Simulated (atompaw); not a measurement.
## Scattering properties, PAW (atompaw) potential for Cm

- Element: curium (Cm)
- Generator: atompaw 4.2.0.5
- Type: PAW
- Functional: PBEsol
- Relativity: scalar-relativistic
- Frozen core: [Xe] 4f14 5d10
- Valence charge: 18
- Reference configuration: 5f7 6s2 6p6 6d1 7s2 7p0
- Partial waves: 6s (bound): rc 2.55 bohr; 7s (bound): rc 3.00 bohr; 6p (bound): rc 3.00 bohr; 7p (bound, empty): rc 3.00 bohr; 6d (bound): rc 3.00 bohr; 6d channel at 1.95 Ry: rc 3.00 bohr; 5f (bound): rc 0.45 bohr; 5f channel at 1.25 Ry: rc 0.45 bohr
- Local potential: bessel scheme, radius 2.10 bohr
- Core correction: smooth core density matched at 2.35 bohr
- Augmentation charge: besselshape compensation charge, radius 2.45 bohr; PAW radius 3.00 bohr; waves and projectors: custom polynom vanderbiltortho

The phase is arctan(r·u′/u) with u = r·R(r), unwrapped; energies in Ry, scanned from -6 to 5 Ry. A pole is an energy at which the radial function vanishes at the test radius. The pseudo phase is shifted by a multiple of π to meet the all-electron one at the reference energy, and phase errors are pseudo minus all-electron; the curves can meet again beyond the range given. Levels narrower than the energy grid can be missing from the lists of poles.

For each channel, where are the poles, and over which energies does the pseudopotential scatter like the atom?

| channel | radius (bohr) | reference energy (Ry) | poles, all-electron | poles, pseudo | unbroken range about the reference energy with phases within 0.05 rad | phase error 1 Ry above the reference energy (rad) |
| --- | --- | --- | --- | --- | --- | --- |
| s | 3.02 | -0.34 | -4.09, 2.00 | -4.09, 2.04 | below 4.2 | +0.003 |
| p | 3.02 | -0.08 | -1.75, 3.81 | -1.75, 3.87 | the whole range | +0.009 |
| d | 3.02 | -0.15 | 0.73 | 0.73 | the whole range | +0.000 |
| f | 3.02 | -0.50 | -0.44, 3.70 | -0.44, 3.71 | the whole range | +0.000 |

A Bessel basis up to 400 Ry misses an occupied level by 0.17 Ry, so cutoffs and ghosts were not judged.

Phases in the f channel:

```tsv
E (Ry)	all-electron	pseudo
-6.00	1.441	1.441
-5.76	1.439	1.439
-5.52	1.436	1.436
-5.28	1.433	1.433
-5.04	1.430	1.430
-4.80	1.427	1.427
-4.56	1.424	1.424
-4.32	1.420	1.420
-4.08	1.416	1.416
-3.84	1.412	1.412
-3.60	1.407	1.407
-3.36	1.403	1.403
-3.12	1.397	1.397
-2.88	1.391	1.391
-2.64	1.384	1.384
-2.40	1.376	1.376
-2.16	1.367	1.367
-1.92	1.357	1.357
-1.68	1.344	1.344
-1.44	1.329	1.329
-1.20	1.307	1.307
-0.96	1.272	1.272
-0.72	1.177	1.177
-0.48	-1.416	-1.416
-0.24	-1.781	-1.781
0.00	-1.850	-1.850
0.24	-1.904	-1.904
0.48	-1.967	-1.967
0.72	-2.052	-2.052
0.96	-2.184	-2.184
1.20	-2.416	-2.416
1.44	-2.857	-2.857
1.68	-3.514	-3.514
1.92	-4.017	-4.017
2.16	-4.284	-4.284
2.40	-4.432	-4.432
2.64	-4.524	-4.523
2.88	-4.586	-4.586
3.12	-4.633	-4.632
3.36	-4.670	-4.669
3.60	-4.701	-4.700
3.84	-4.728	-4.727
4.08	-4.754	-4.753
4.32	-4.779	-4.777
4.56	-4.805	-4.802
4.80	-4.833	-4.830
```

The atompaw run behind this took 11 s of wall time on one thread (processor not recorded).
